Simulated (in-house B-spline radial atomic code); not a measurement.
Radial electron density of Bk2+, [Rn] 5f9. Method: scalar-relativistic (X2C) AM05, spin-polarised, spherical fractional occupations, Fermi nucleus of rms radius 5.81532 fm. Calculated with a radial B-spline atomic code at the basis-set limit.

One-electron X2C: radii and densities carry no picture-change correction, so inner-shell <1/r> comes out high (for 1s by about 2 % at Z = 33, 5 % at 54, 10 % at 75, 30 % at 118) and <r> low.

Columns: r (bohr), 4πr²n(r) (electrons per bohr), bar.

```
0.000206    8.837 ##
0.000256    11.49 ###
0.000319    14.85 ###
0.000397    19.02 ####
0.000494    24.19 #####
0.000614    30.53 #######
0.000764     38.3 #########
 0.00095    47.64 ###########
 0.00118    58.65 #############
 0.00147    71.59 ################
 0.00183    86.14 ####################
 0.00227    101.6 #######################
 0.00283    117.8 ###########################
 0.00352      133 ##############################
 0.00438    145.5 #################################
 0.00544    153.2 ###################################
 0.00677    154.7 ###################################
 0.00842    149.2 ##################################
  0.0105    138.4 ###############################
   0.013    127.8 #############################
  0.0162    123.9 ############################
  0.0202    133.9 ##############################
  0.0251    157.1 ####################################
  0.0312      183 #########################################
  0.0388    194.1 ############################################
  0.0483    180.7 #########################################
    0.06    157.6 ####################################
  0.0747    154.2 ###################################
  0.0929    176.6 ########################################
   0.116    186.7 ##########################################
   0.144    155.7 ###################################
   0.179    120.8 ###########################
   0.222    126.1 #############################
   0.277    138.1 ###############################
   0.344      108 ########################
   0.428    64.04 ###############
   0.532    47.93 ###########
   0.662    45.08 ##########
   0.824    34.82 ########
    1.02    23.35 #####
    1.27    15.96 ####
    1.59    10.31 ##
    1.97    5.462 #
    2.45    2.091 
    3.05   0.5573 
     3.8    0.102 
    4.72  0.01343 
    5.87 0.001235
```

On this grid the curve has 4 maxima, near 0.00677, 0.0388, 0.116, 0.277 bohr.

The 6p down radial function P(r) = rR(r), positive near the nucleus:

```
r (bohr)          P
0.000319  0.0009357
0.000494   0.001643
0.000764   0.002905
 0.00118     0.0052
 0.00183   0.009476
 0.00283    0.01731
 0.00438    0.03149
 0.00677    0.05582
  0.0105    0.09414
  0.0162     0.1421
  0.0251     0.1749
  0.0388      0.131
    0.06   -0.04271
  0.0929     -0.226
   0.144   -0.07644
   0.222     0.2979
   0.344    0.05908
   0.532    -0.4697
   0.824    0.06487
    1.27     0.8491
    1.97     0.7273
    3.05     0.2383
    4.72    0.02674
```

The run behind this needed 0.53 s of wall time on one thread (processor not recorded).
